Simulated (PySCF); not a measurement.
# Telling isomers of C5H5NO2Si apart by NMR

PySCF calculation with NMR shieldings at PBE0/pcSseg-1/GIAO and geometry from GFN2-xTB; non-relativistic, a single conformation, in vacuum, fast rotation and ring inversion assumed for equivalent nuclei.

Shifts are taken against calculated references (same method and geometry level): $^{1}$H and $^{13}$C vs TMS. Where no couplings were computed, multiplicities follow the n + 1 count of equivalent neighbours, and m marks all less simple cases (inequivalent or close neighbours, rings, F or P nearby). Shifts are as computed. Against solution values, carbons near 30 ppm lie about +3 ppm off and those near 130 ppm about +5 ppm. Of 1211 compounds with measured shifts, 218 miss one by over three times the rms of a fit or turn the order of signals round; such compounds aren't used in these exercises. OH and NH positions are gas-phase values without hydrogen bonding to other molecules.

(1) Tabulate the signals of `N#C/C=C/C(=O)[SiH2]C=O`, `C#C[C@@H](C#N)C(=O)O[SiH3]`, `C#C/C=C(/C#N)O[SiH2]O`, `C#Cc1ncc(O[SiH3])o1` and their relative energies.

(2) What is the quickest way to tell N#C/C=C/C(=O)[SiH2]C=O from C#C/C=C(/C#N)O[SiH2]O?

(3) What is the quickest way to tell C#C[C@@H](C#N)C(=O)O[SiH3] from C#C/C=C(/C#N)O[SiH2]O?

(4) What is the quickest way to tell N#C/C=C/C(=O)[SiH2]C=O from C#C[C@@H](C#N)C(=O)O[SiH3]?

Results:

(1) 
```tsv
SMILES	carbon types	δC	δH	E rel. (kcal/mol)
N#C/C=C/C(=O)[SiH2]C=O	2×C 3×CH	244.2, 227.3, 150.7, 122.6, 113.4	12.48 (t, 1H), 7.78 (d, 1H), 5.98 (d, 1H), 4.60 (d, 2H)	23.2
C#C[C@@H](C#N)C(=O)O[SiH3]	3×C 2×CH	169.3, 117.6, 82.6, 77.1, 31.7	4.95 (s, 3H), 4.15 (d, 1H), 1.97 (d, 1H)	12.3
C#C/C=C(/C#N)O[SiH2]O	3×C 2×CH	143.8, 121.3, 106.4, 99.4, 82.1	5.64 (s, 2H), 5.62 (d, 1H), 3.08 (d, 1H), 1.27 (br s, 1H)	0.0
C#Cc1ncc(O[SiH3])o1	3×C 2×CH	162.8, 140.1, 111.4, 87.1, 77.6	6.57 (s, 1H), 5.12 (s, 3H), 2.74 (s, 1H)	14.9
```

Energies are electronic energies at PBE0/pcSseg-1 on these geometries, without zero-point or thermal terms, each for the one conformer computed, which needn't be the lowest.

(2) Both give the same number of carbon signals, but DEPT or the intensities differ. The first has a carbonyl carbon (CH) at 244.2 ppm, the second an alkyne carbon (C) at 82.1 ppm. Their most deshielded carbons lie at 244.2 and 143.8 ppm. In the proton spectra the most deshielded non-exchanging signals are 12.48 (t, 1H) and 5.64 (s, 2H).

(3) Both give the same number of carbon signals, with the same numbers of each carbon type, so the positions decide. The first has an sp3 CH α to a carbonyl at 31.7 ppm, the second an alkene carbon bearing oxygen (C) at 143.8 ppm. Their most deshielded carbons lie at 169.3 and 143.8 ppm. In the proton spectra the most deshielded non-exchanging signals are 4.95 (s, 3H) and 5.64 (s, 2H).

(4) Both give the same number of carbon signals, but DEPT or the intensities differ. The first has a carbonyl carbon (CH) at 244.2 ppm, the second an sp3 CH α to a carbonyl at 31.7 ppm. Their most deshielded carbons lie at 244.2 and 169.3 ppm. In the proton spectra the most deshielded non-exchanging signals are 12.48 (t, 1H) and 4.95 (s, 3H).

Time and hardware: 4 timed runs behind this (PBE0/pcSseg-1 NMR shielding; inputs of 14 atoms) took 20 to 32 s of wall time each, on one thread of Arm Neoverse V2 or Intel Xeon 6975P-C. The hosts were shared, so the times are rough.
